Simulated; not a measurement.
Reaction (silylene formation by 1,1-elimination): `C[SiH](Cl)N[SiH2]Cl` → `C[SiH](N)Cl` + `[SiH]Cl`

Gas-phase electronic energies from the program, PBE0-D4/def2-TZVP geometries. CCSD(T)/CBS is the MP2 limit (def2-TZVPP, def2-QZVPP) plus CCSD(T) − MP2 in def2-TZVPP, frozen cores. This one scheme is used for every species. DFT in def2-TZVPP. One conformer a species, not always the lowest.

`C[SiH](Cl)N[SiH2]Cl`:

Z-matrix (Å, degrees):
```
C
Si 1 1.851
H 1 1.092 2 111.2
H 1 1.092 2 109.8 3 119.3
H 1 1.093 2 110.6 3 -120.7
Cl 2 2.068 1 108.4 3 -59.8
N 2 1.722 1 110.4 3 61.6
H 2 1.481 1 113.5 3 -176.2
Si 7 1.711 2 129.1 1 -19.2
H 7 1.011 2 115.6 1 158.6
Cl 9 2.064 7 112.4 2 83.6
H 9 1.477 7 110.0 2 -34.1
H 9 1.479 7 109.2 2 -158.2
```

`C[SiH](N)Cl`:

Z-matrix (Å, degrees):
```
C
Si 1 1.853
H 1 1.092 2 110.6
H 1 1.092 2 110.4 3 120.5
H 1 1.093 2 110.6 3 -119.3
N 2 1.706 1 110.0 3 179.0
Cl 2 2.081 1 106.9 3 55.1
H 2 1.480 1 113.9 3 -60.4
H 6 1.008 2 119.7 1 169.1
H 6 1.008 2 120.0 1 -47.8
```

`[SiH]Cl`:

```xyz
3

Si   -0.737   -0.164    0.333
Cl    1.293   -0.160    0.771
H    -0.556    0.324   -1.105
```

Question: Is it downhill or uphill in electronic energy at CCSD(T)/CBS, and by how much? (Estimate.)

Answer: the program gave: Uphill: ΔE = +266.4 kJ/mol.

Question: What do these levels give: ωB97M-V, B2PLYP, r2SCAN, MP2/def2-TZVPP, MP2/def2-QZVPP, SCS-MP2/def2-QZVPP? (An estimate is asked.)

Answer: Computed: ωB97M-V 258.2, B2PLYP 254.4, r2SCAN 273.8, MP2/def2-TZVPP 281.7, MP2/def2-QZVPP 285.1, SCS-MP2/def2-QZVPP 274.1 kJ/mol.

Largest T1 diagnostic among the species: 0.013.

In def2-TZVPP, CCSD(T) changes the Hartree–Fock value by +6.9 kJ/mol (the triples alone add +2.4 kJ/mol) and MP2 changes it by +27.5 kJ/mol. From PBE to PBE0 (25 % exact exchange), in def2-TZVPP and without D4, ΔE moves by +17.8 kJ/mol. The D4 term adds +22.3 kJ/mol with B3LYP and +12.7 kJ/mol with PBE0; it sums over pairs of atoms, weighted by their polarisabilities, and B3LYP, whose exchange is more repulsive, gets the larger term.

B3LYP here is the variant with VWN-RPA as its local correlation; programs differ in this.

Wall times of runs on species here (3 to 13 atoms): PBE0-D4/def2-TZVPP single point (3 runs), 0.91 to 3.4 s each on 2 threads, plus one NVIDIA H100 GPU for one of the runs; CCSD(T)/def2-TZVPP single point (3 runs), 2.2 to 6 s each on 2 threads, plus one NVIDIA H100 GPU for 2 of the runs; MP2/def2-QZVPP single point (2 runs), 4.3 to 36 s each on 2 threads, plus one NVIDIA H100 GPU for one of the runs; PBE0-D4/def2-TZVP vibrational analysis (2 runs), 11 to 95 s each on 2 threads, plus one NVIDIA H100 GPU for one of the runs. The processor was AMD EPYC 7R13 (where recorded). Some hosts and some GPUs were shared with other jobs. The program was a development build.
